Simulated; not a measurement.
Ideal-gas functions of `OC1=N[SiH]1O` at 400 K and 1 bar, from a frequency run at PBE0-D4/def2-TZVP.

Molar mass 89.13 g/mol, point group C1 (symmetry number 1), electronic degeneracy 1, moments of inertia 41.471, 196.672, 209.826 u Å². Harmonic wavenumbers (cm⁻¹, unscaled): 177, 262, 344, 384, 428, 623, 654, 687, 769, 809, 899, 974, 1193, 1430, 1627, 2312, 3684, 3909.

Use S(trans) = R[1.5 ln M + 2.5 ln T − 1.1517]; rotational temperatures θ = 24.2544 K / I; S(rot) = R[ln(√π/σ · √(T³/θAθBθC)) + 1.5]; for each mode x = 1.438777 ν̃/T, S = R[x/(eˣ − 1) − ln(1 − e⁻ˣ)] and H = RT x/(eˣ − 1); 1 cm⁻¹ = 0.0119627 kJ/mol; R = 8.31446 J/(mol·K).

**Question.** By hand: the entropy, in J/(mol·K).

**Answer.** Translation 171.0. Rotation: θ = 0.5849, 0.1233, 0.1156 K, giving 111.9. Vibration, mode by mode: 12.21, 9.11, 7.05, 6.26, 5.50, 3.15, 2.89, 2.63, 2.08, 1.86, 1.44, 1.16, 0.61, 0.30, 0.16, 0.02, 0.00, 0.00, in all 56.4. Electronic 0.0. Sum 339.3 J/(mol·K).

**Question.** By hand: H − E and G − E in kJ/mol, counted from the electronic energy.

**Answer.** Zero-point energy ½ × 21165 × 0.0119627 = 126.6; thermal vibration 13.8; translation, rotation and pV give 4 RT = 13.3. H − E = 153.7 kJ/mol, and G − E = 153.7 − 400 × 339.3/1000 = 18.0 kJ/mol.

Vibration gives 17 % of the entropy. The sum counts one conformer and one mirror image; others add a mixing term.

Wall-clock times of runs on this molecule (8 atoms): PBE0-D4/def2-TZVP relaxation, 32 s; PBE0-D4/def2-TZVP vibrational analysis, 1.7 min. They ran on 2 threads of Arm Neoverse V2. The hosts were shared with other jobs. The program was a development build.
